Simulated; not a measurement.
Start from `CSS[SiH3]` and change one atom or group to get `CSSS`.

PBE0-D4/def2-TZVP geometries, multiplicity 1. Each molecule was computed in one conformer, which needn't be the lowest.

```json
{"property": "HOMO–LUMO gap (PBE0/def2-TZVPP) / eV", "`CSS[SiH3]`": "5.95"}
{"property": "HOMO–LUMO gap (B3LYP/def2-TZVPP) / eV", "`CSS[SiH3]`": "5.51"}
{"property": "LUMO energy (PBE0/def2-TZVPP) / eV", "`CSS[SiH3]`": "-0.84"}
{"property": "ideal-gas entropy at 298 K and 1 bar (rigid rotor, harmonic PBE0-D4/def2-TZVP) / J/(mol·K)", "`CSS[SiH3]`": "349"}
{"property": "LUMO energy (PBE/def2-TZVPP) / eV", "`CSS[SiH3]`": "-1.83"}
{"property": "LUMO energy (B3LYP/def2-TZVPP) / eV", "`CSS[SiH3]`": "-1.05"}
```

**Question.** What does the change do to each property? (Estimate.)

**Answer.** The program gave:
| property | `CSSS` | shift |
| --- | --- | --- |
| HOMO–LUMO gap (PBE0/def2-TZVPP) / eV | 5.99 | 0.04 |
| HOMO–LUMO gap (B3LYP/def2-TZVPP) / eV | 5.53 | 0.02 |
| LUMO energy (PBE0/def2-TZVPP) / eV | -1.01 | -0.17 |
| ideal-gas entropy at 298 K and 1 bar (rigid rotor, harmonic PBE0-D4/def2-TZVP) / J/(mol·K) | 336 | -13 |
| LUMO energy (PBE/def2-TZVPP) / eV | -1.95 | -0.12 |
| LUMO energy (B3LYP/def2-TZVPP) / eV | -1.23 | -0.18 |

With PBE0 the HOMO falls by 0.22 eV and the LUMO falls by 0.17 eV, so the gap widens by about 0.05 eV. PBE moves the HOMO by -0.20 eV and ωB97M-V by -0.21 eV. The zero-point energy changes by -41.7 kJ/mol with -6 modes.

B3LYP here is the variant with VWN-RPA as its local correlation; programs differ in this.

Positive LUMOs are unbound, so they and the gaps depend on the basis.

Wall times of runs on species here (8 to 10 atoms): PBE0-D4/def2-TZVPP single point (2 runs), 4.5 to 4.7 s each; B97M-V/def2-TZVPP single point (2 runs), 11 to 12 s each; wB97M-V/def2-TZVPP single point (2 runs), 15 to 16 s each; PBE0-D4/def2-TZVP relaxation (2 runs), 34 to 36 s each; PBE0-D4/def2-TZVP vibrational analysis (2 runs), 2.3 to 3 min each. They ran on 2 threads of Arm Neoverse V1 (where recorded). Some hosts were shared, so the times are rough. The program was a development build.
